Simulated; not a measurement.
`C=[N][AlH][SiH3]` + `CB(N)C[SiH3]` → `C=[N][Al]([SiH3])[SiH3]` + `CB(C)N`  (redistribution)

Program: an electronic-structure code. Geometries: PBE0-D4/def2-TZVP. ΔE: electronic, gas phase. CBS: MP2 limit from def2 TZ/QZ plus the TZ coupled-cluster correction, frozen cores. DFT in def2-TZVPP. One conformer a species, not always the lowest.

`C=[N][AlH][SiH3]`:

```xyz
10

C     1.418    1.727    1.184
N     0.852    1.144    0.243
Al    0.033    0.293   -1.047
Si   -1.252   -1.680   -0.388
H     0.935    2.535    1.753
H     2.439    1.473    1.507
H     0.205    0.880   -2.508
H    -2.691   -1.542   -0.758
H    -0.751   -2.910   -1.067
H    -1.188   -1.920    1.082
```

`CB(N)C[SiH3]`:

Z-matrix (Å, degrees):
```
C
B 1 1.576
H 1 1.096 2 109.9
H 1 1.093 2 114.1 3 -120.9
H 1 1.095 2 111.1 3 116.8
N 2 1.399 1 119.9 3 115.1
C 2 1.576 1 120.8 3 -66.5
H 6 1.005 2 122.8 1 0.9
H 6 1.006 2 123.6 1 -180.0
Si 7 1.873 2 111.1 1 -89.1
H 7 1.096 2 112.7 1 151.0
H 7 1.095 2 111.4 1 29.9
H 10 1.489 7 111.0 2 54.4
H 10 1.490 7 111.6 2 174.8
H 10 1.489 7 110.4 2 -65.2
```

`C=[N][Al]([SiH3])[SiH3]`:

```xyz
13

C     1.121    2.350   -1.155
N     0.632    1.324   -0.651
Al   -0.057   -0.119    0.058
Si   -1.345    0.214    2.115
Si    0.392   -2.212   -1.133
H     0.579    2.959   -1.895
H     2.125    2.714   -0.894
H    -0.803   -0.613    3.232
H    -1.340    1.635    2.561
H    -2.768   -0.196    1.929
H     1.146   -1.990   -2.399
H    -0.875   -2.919   -1.478
H     1.191   -3.148   -0.290
```

`CB(C)N`:

Cartesian coordinates in Å:
```
C -0.177 -1.472 -0.176
B -0.124 0.077 0.122
C 0.947 0.998 -0.579
N -1.040 0.639 1.017
H -0.961 -2.007 0.366
H -0.328 -1.654 -1.246
H 0.780 -1.945 0.071
H 0.856 0.938 -1.668
H 0.884 2.053 -0.298
H 1.961 0.653 -0.348
H -1.744 0.101 1.493
H -1.054 1.618 1.245
```

```
                  species  revPBE energy (Eh)
       `C=[N][AlH][SiH3]`          -628.28703
           `CB(N)C[SiH3]`          -451.34703
`C=[N][Al]([SiH3])[SiH3]`          -918.93612
                 `CB(C)N`          -160.70709
```

Q: Work out ΔE.

A: ΔE = (-918.93612) + (-160.70709) − (-628.28703) − (-451.34703) = -0.00915 Eh = -5.7 kcal/mol. CCSD(T)/CBS gives -1.2 kcal/mol.

Largest T1 diagnostic among the species: 0.016.

The D4 term adds +1.1 kcal/mol with B3LYP and +0.6 kcal/mol with PBE0; it sums over pairs of atoms, weighted by their polarisabilities, and B3LYP, whose exchange is more repulsive, gets the larger term. Leaving LDA and LC-ωPBE aside and taking each functional with its dispersion term where it has one, the values, not all of them listed here, spread over 4.7 kcal/mol, from PBE-D4 to ωB97M-V. LDA lies +1.7 kcal/mol from PBE without D4.

B3LYP here is the variant with VWN-RPA as its local correlation; programs differ in this.

Wall-clock times of runs on species here (10 to 15 atoms): PBE-D4/def2-TZVPP single point (4 runs), 2.5 to 4 s each; PBE0-D4/def2-TZVPP single point (4 runs), 2.9 to 3.8 s each; B97M-V/def2-TZVPP single point (4 runs), 9 to 13 s each; wB97M-V/def2-TZVPP single point (4 runs), 9 to 15 s each; CCSD(T)/def2-TZVPP single point (4 runs), 43 s to 6.9 min each; PBE0-D4/def2-TZVP vibrational analysis (4 runs), 2.1 to 4.7 min each. They ran on 2 to 4 threads of various Arm Neoverse and Intel Xeon processors (where recorded). Some hosts were shared, so the times are rough. The program was a development build.
